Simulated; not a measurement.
Problem. The curium ion Cm+, configuration [Rn] 5f7 7s2. All-electron calculation, scalar-relativistic Kohn-Sham, LDA (Slater exchange, VWN5 correlation), spin-polarised, spherical densities, finite nucleus; open shells are filled with parallel spins first (spin-orbit coupling, left out, can overturn this in heavy ions); Fermi nuclear charge, rms radius 5.8153 fm; hard spherical wall at 2 bohr. Program: a radial shooting solver on a logarithmic mesh with Libxc functionals. Some entries of the table are withheld. Estimate them.

| orbital | occ. | eigenvalue (Ry) | <r^2> (bohr^2) |
|---|---|---|---|
| 1s down | 1 | -9446.547 | 0.0002320 |
| 1s up | 1 | -9446.546 | 0.0002320 |
| 2s up | 1 | -1791.487 | 0.003445 |
| 2s down | 1 | -1791.484 | 0.003445 |
| 2p up | 3 | -1465.756 | 0.003150 |
| 2p down | 3 | -1465.753 | 0.003150 |
| 3s up | 1 | -454.6102 | 0.02208 |
| 3s down | 1 | -454.5428 | 0.02208 |
| 3p up | 3 | -365.0862 | 0.02407 |
| 3p down | 3 | -365.0161 | 0.02407 |
| 3d up | 5 | -292.0844 | 0.02011 |
| 3d down | 5 | -292.0276 | 0.02011 |
| 4s up | 1 | -114.9307 | 0.1011 |
| 4s down | 1 | -114.8804 | 0.1011 |
| 4p up | 3 | -85.75354 | 0.1195 |
| 4p down | 3 | -85.70719 | 0.1194 |
| 4d up | 5 | -58.04660 | 0.1298 |
| 4d down | 5 | -57.99584 | 0.1298 |
| 4f up | 7 | -29.28280 | 0.1263 |
| 4f down | 7 | -29.21163 | 0.1261 |
| 5s up | 1 | -22.75233 | 0.4294 |
| 5s down | 1 | -22.53363 | 0.4273 |
| 5p up | 3 | -13.70077 | 0.5580 |
| 5p down | 3 | -13.42863 | 0.5550 |
| 5d up | 5 | -4.70428 | 0.7707 |
| 5d down | 5 | -4.39199 | 0.7682 |
| 6s up | 1 | -0.14261 | 1.525 |
| 6s down | 1 | 0.14174 | 1.532 |
| 6p up | 3 | 3.03717 | 1.680 |
| 6p down | 3 | 3.28804 | 1.687 |
| 5f up | 7 | 3.61811 | 1.174 |
| 5f down | 0 | 3.93990 | 1.179 |
| 6d up | 0 | 7.32722 | 1.738 |
| 6d down | 0 | 7.54771 | 1.745 |
| 6f up | 0 | 13.20128 | 1.592 |
| 6f down | 0 | 13.41472 | 1.591 |
| 7s up | 1 | 14.24716 | (1) |
| 7s down | 1 | 14.46930 | (2) |
| 7p up | 0 | 18.52698 | 1.687 |
| 7p down | 0 | 18.75037 | 1.685 |

Solution. 
(1) 7s up <r^2> (bohr^2): 1.726
(2) 7s down <r^2> (bohr^2): 1.724

Run time: the calculation behind this took 0.28 s of wall time on one thread (processor not recorded).
